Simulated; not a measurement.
Reactions of AlH4N (`[NH2][AlH2]`).

Isolated molecules relaxed with PBE0-D4/def2-TZVP; ΔE leaves out vibrations. CCSD(T)/CBS adds triple-zeta CCSD(T) − MP2 to the extrapolated MP2 energy (def2 sets, frozen cores). This one scheme is used for every species. DFT in def2-TZVPP. One conformer a species, not always the lowest.

```tsv
reaction	MP2/CBS(def2) (kJ/mol)	PBE-D4 (kJ/mol)	r2SCAN-D4 (kJ/mol)	CCSD(T)/CBS(def2) (kJ/mol)
`[NH2][AlH2]` + `N=CS` → `[AlH2]/[N]=C\S` + NH₃	5	1	2	7
`[NH2][AlH2]` + `CC(C)OB(S)Cl` → `CC(C)[O][AlH2]` + `NB(S)Cl`	-14	-15	-15	-13
`[NH2][AlH2]` + `C[SiH](N)Cl` → `C[SiH](Cl)[NH][AlH2]` + NH₃	-9	-6	-5	-9
`[NH2][AlH2]` + `N=[CH][AlH][OH]` → `N=[CH][AlH2]` + `[NH2][AlH][OH]`	9	15	13	10
`[NH2][AlH2]` + `CCCBO` → `O[BH][AlH2]` + `CCCN`	233	207	225	220
`[NH2][AlH2]` + `N[SiH2]S` → `N[SiH2][S][AlH2]` + NH₃	-36	-37	-34	-34
`[NH2][AlH2]` + `B[SiH2]OC` → `CO[SiH2][BH][AlH2]` + NH₃	123	97	111	114
`[NH2][AlH2]` + `N#CC1CC1` → `[NH2][AlH][CH]1CC1` + `C#N`	-3	8	7	-3
```

Largest T1 diagnostic: 0.015, for `[AlH2]/[N]=C\S`.

Wall-clock times of runs on species here: PBE0-D4/def2-TZVP vibrational analysis (16 runs), 3.6 s to 4.1 min each. They ran on 2 to 4 threads of various AMD EPYC and Arm Neoverse processors (where recorded), plus one NVIDIA H100 GPU for one of the runs. Some shared hosts and GPUs; development build.
